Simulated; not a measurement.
A geometry optimisation was started from the structure below. H6O3Si2 (intended: SMILES O[SiH](O)O[SiH3]), positions of O1 and Si2 exchanged.

```xyz
11

O      0.6632     0.6143     0.1510
Si     1.9654     1.1685     1.1220
O      1.2812     0.0253    -1.3398
O     -0.1607    -0.6480     0.9839
Si    -1.6089    -0.9442     0.1023
H      2.3625     1.9142     0.6053
H     -0.2430     1.7466    -0.1062
H      1.8450    -0.7492    -1.0889
H     -2.3573    -2.0255     0.7598
H     -2.4522     0.2620     0.0838
H     -1.2952    -1.3641    -1.2731
```
Charge 0, spin multiplicity 1.

Method: PBE/def2-TZVP, restricted.

After 67 energy evaluations the energy has fallen by 18.98 eV and it is the intended molecule with like atoms exchanged. Against the start: Newly counted as bonds: O1–H7 (1.47 → 0.97 Å), Si2–O3 (2.80 → 1.65 Å), Si2–O4 (2.80 → 1.65 Å). The end point (C1): minimum.

Final geometry:
```xyz
11

O      1.1463     2.1556    -0.3366
Si     1.0208     0.5833     0.1557
O      1.9851    -0.3414    -0.8053
O     -0.5749     0.1752     0.0824
Si    -1.6171    -1.0964     0.2851
H      1.5168     0.3582     1.5343
H      0.3609     2.7064    -0.1971
H      1.9889    -0.1278    -1.7516
H     -1.2321    -1.9123     1.4781
H     -2.9851    -0.5338     0.4848
H     -1.6096    -1.9671    -0.9297
```

Bonds are judged by distance (1.2 times the sum of covalent radii, 1.32 for bridging hydrogen, 1.5 where pieces are held stiffly; atoms across a flat four-ring of two O, N, S or halogen bridges, and doubly bridged s-block atoms, are not joined).
